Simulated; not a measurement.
The numbers below are computed, except where a source is named.
Removal energies from the nobelium ion No+, [Rn] 5f14 7s1, by Delta-SCF beside the eigenvalue of the level emptied. Level of theory: scalar-relativistic Kohn-Sham, BLYP, spin-polarised, spherical densities, finite nucleus; Fermi nuclear charge, rms radius of each element as measured or else 0.836 A^(1/3) + 0.57 fm (a radial shooting solver on a logarithmic mesh with Libxc functionals). Open shells are filled with parallel spins first.

| removed from | final configuration | Delta-SCF (eV) | -eigenvalue (eV) |
|---|---|---|---|
| 7s | [Rn] 5f14 | 13.187 | 10.095 |
| 5f | [Rn] 5f13 7s1 | 19.635 | 12.585 |
| 6p | [Hg] 5f14 6p5 7s1 | 38.159 | 32.425 |
| 6s | [Xe] 4f14 5d10 5f14 6s1 6p6 7s1 | 77.015 | 70.497 |

Cost: 5 timed runs behind this needed 0.46 to 0.48 s of wall time each (median 0.47 s), on one thread (processor not recorded).
